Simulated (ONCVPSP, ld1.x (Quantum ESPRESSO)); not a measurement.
**Pseudopotentials across the periodic table**

Generated with ld1.x 7.5 (TM, RRKJ, ultrasoft, PAW), atompaw 4.2 or ONCVPSP 4.0.1. The cutoff is in Ry: for ld1.x and atompaw files where the sum of valence levels is converged to 10 mRy in a Bessel basis, for ONCV files where the hardest occupied wave has 1 mHa per electron of residual kinetic energy. The error is the largest all-electron minus pseudo excitation energy over each file’s own test configurations (ionisations up to +4, promotions, holes and added fractions of an electron), all of which were solved. The labels leave out finer settings (local radius, basis sizes, second energies), which also bear on the numbers. Spin-polarised tests are not counted. The rows are a selection from randomly drawn settings: files with unsolved tests, undetermined cutoffs or missed reference levels are left out.

A true bound ghost makes a file unfit for plane-wave use even where its test errors are small: the radial tests pick states by their node count and pass the ghost by.

| element | potential | cutoff (Ry) | largest error (meV) | bound ghosts |
| --- | --- | --- | --- | --- |
| Fe | ONCV, PBE, non-relativistic, rc 1.20/1.00/1.45 (spd), local smoothed, core correction yes, reference 3s2 3p6 3d6 4s2, qcut 8.7/14.7/9.4, projectors 3/2/1 | 116 | +30 | none |
| Fe | ONCV, PBE, scalar-relativistic, rc 1.40/0.80/1.15 (spd), local smoothed, core correction yes, reference 3s2 3p6 3d6 4s2, qcut 8.3/10.3/12.1, projectors 2/2/3 | 125 | +7.2 | d |
| Bi | TM, PBE, scalar-relativistic, rc 1.80/2.65/2.70 (spd), local s, core correction yes, reference 6s1 6p4 | 21 | -603 | none |
| Po | TM, PBE, scalar-relativistic, rc 2.34/2.40/1.10/2.55 (spdf), local smoothed, core correction no, reference 5d10 6s2 6p3 | 100 | -209 | none |
| Ac | TM, revPBE, scalar-relativistic, rc 3.95/3.95/3.35/3.75 (spdf), local s, core correction yes, reference 6d1 7s1.75 7p0.25 | 8 | -74 | none |

(1) Fill in the row for B: ultrasoft, LDA (PZ), non-relativistic, rc 1.20/2.75/2.95 (spd), local smoothed, core correction yes, reference 2s1.75 2p1.25.

(2) Fill in the row for Ru: RRKJ, PBE, fully relativistic, rc 2.70/1.60/1.20 (spd), local s, core correction no, reference 4p6 4d7 5s0.75 5p0.

Results:

(1) cutoff 18 Ry, largest error -323 meV, bound ghosts: none.

(2) cutoff 100 Ry, largest error -687 meV, bound ghosts: none.

Timing: 7 timed runs behind this took 0.76 to 3.6 s of wall time each (median 2.1 s), on one thread (processor not recorded).
